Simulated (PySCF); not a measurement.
The PySCF input:
```python
from pyscf import gto, scf, cc

mol = gto.M(
    atom='''
C     1.04930000    0.47290000   -0.01710000
C    -0.08340000   -0.53590000   -0.15270000
N    -1.36590000    0.14560000   -0.05470000
H     2.01030000   -0.01720000   -0.14770000
H     0.93970000    1.24960000   -0.76830000
H     1.02580000    0.93820000    0.96610000
H     0.04450000   -1.33070000    0.60370000
H    -0.04180000   -1.00560000   -1.13970000
H    -2.12890000   -0.51750000   -0.13890000
H    -1.44980000    0.60060000    0.84920000
''',
    basis='6-31g*',
    spin=2,
    verbose=4,
)

mf = scf.UHF(mol)
mf.kernel()

mycc = cc.CCSD(mf, frozen=3)
mycc.kernel()
et = mycc.ccsd_t()
print('E(CCSD(T)) = %.10f' % (mycc.e_tot + et))
```

Task: What does this run give for the SCF-reference Mulliken (on the basis functions themselves) charges in atom order, number of basis functions?

Result: 
```
Property                                                                                                                                                                   Value
--------------------------------------------------------------------------------  ----------------------------------------------------------------------------------------------
SCF-reference Mulliken (on the basis functions themselves) charges in atom order  C1 -0.49, C2 -0.21, N3 -0.10, H4 0.17, H5 0.18, H6 0.18, H7 0.20, H8 0.19, H9 -0.06, H10 -0.07
number of basis functions                                                                                                                                                     56
```

These values belong to triplet ethylamine (`spin=2`) at the fixed geometry given, an excited state: the molecule's ground state is a closed-shell singlet, with other charges. The triplet on which the SCF converged isn't shown to be the lowest one.

Task: Roughly what does it cost on one core?

Result: roughly 16 core-seconds.
